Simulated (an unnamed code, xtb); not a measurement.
## Relative energy of two structures of C4H2Li−

We compare I, a singlet given by its coordinates, with II, a singlet given by its coordinates. Both are isolated ions in the gas phase, relaxed with r2SCAN-D4/def2-SVPD.

I (Å):

| atom | x (Å) | y (Å) | z (Å) |
| --- | --- | --- | --- |
| C | 0.0000 | 0.0000 | -3.2729 |
| C | 0.0000 | 0.0000 | -2.0319 |
| C | 0.0000 | 0.0000 | 2.0319 |
| C | 0.0000 | 0.0000 | 3.2729 |
| Li | 0.0000 | 0.0000 | 0.0000 |
| H | 0.0000 | 0.0000 | -4.3483 |
| H | 0.0000 | 0.0000 | 4.3483 |

Close contacts (Å): C1–C2 1.24, C2–Li5 2.03, C3–C4 1.24, C3–Li5 2.03, C1–H6 1.08, C4–H7 1.08.

II (Å):

```xyz
7

C     0.0000    0.0000   -0.9706
C     0.0000    0.0000    1.6438
C     0.0000    0.0000    0.2806
C     0.0000    0.0000    2.8739
Li    0.0000    0.0000   -3.0258
H     0.0000    0.0000    3.9444
H     0.0000    0.0000   -4.7463
```

Close contacts (Å): C1–C3 1.25, C1–Li5 2.06, C2–C3 1.36, C2–C4 1.23, C4–H6 1.07, Li5–H7 1.72.

Q: Estimate E(II) − E(I) at the level CCSD(T)/def2-SVPD + ΔMP2/def2-TZVPPD.

A: Calculated at CCSD(T)/def2-SVPD + ΔMP2/def2-TZVPPD: E(II) − E(I) = +74.2 kJ/mol, so structure I lies lower.

Level by level:

| level | geometry | E(II) − E(I) (kJ/mol) | departure from the last row (kJ/mol) | job, with rough time for the two |
| --- | --- | --- | --- | --- |
| GFN2-xTB | GFN2-xTB | −134.6 | −208.7 | optimisation |
| HF/STO-3G | GFN2-xTB | +35.1 | −39.0 | single point, 0.14 s |
| r2SCAN-D4/def2-SVPD//GFN2-xTB | GFN2-xTB | +53.4 | −20.7 | single point, 2.4 s |
| r2SCAN-D4/def2-SVPD | r2SCAN-D4/def2-SVPD | +32.5 | −41.6 | optimisation, 23 s |
| HF/def2-SVPD | r2SCAN-D4/def2-SVPD | +73.7 | −0.4 | part of the CCSD(T) run |
| MP2/def2-SVPD | r2SCAN-D4/def2-SVPD | +52.1 | −22.0 | part of the CCSD(T) run |
| CCSD(T)/def2-SVPD | r2SCAN-D4/def2-SVPD | +59.5 | −14.6 | single point |
| CCSD(T)/def2-SVPD + ΔMP2/def2-TZVPPD | r2SCAN-D4/def2-SVPD | +74.2 |  | single point, 13 s |

GFN2-xTB puts the two in the other order. The largest departure from CCSD(T)/def2-SVPD + ΔMP2/def2-TZVPPD is that of GFN2-xTB, 208.7 kJ/mol. The last row adds to CCSD(T) the change of the MP2 difference between the two basis sets, here +14.6 kJ/mol, a large step that makes the value less sure.

With harmonic frequencies from r2SCAN-D4/def2-SVPD (ideal gas, rigid rotor, one conformer each, 298.15 K, 1 atm): the zero-point term adds −6.8 kJ/mol; ΔH is +64.6 and ΔG +72.8 kJ/mol.

The correlated steps freeze 4 core orbitals; the last core shell of Li is correlated, in a basis made for valence electrons. Run with the unnamed code, xtb 6.7.1; the last row on 2 threads of Arm Neoverse V2 on a shared host.
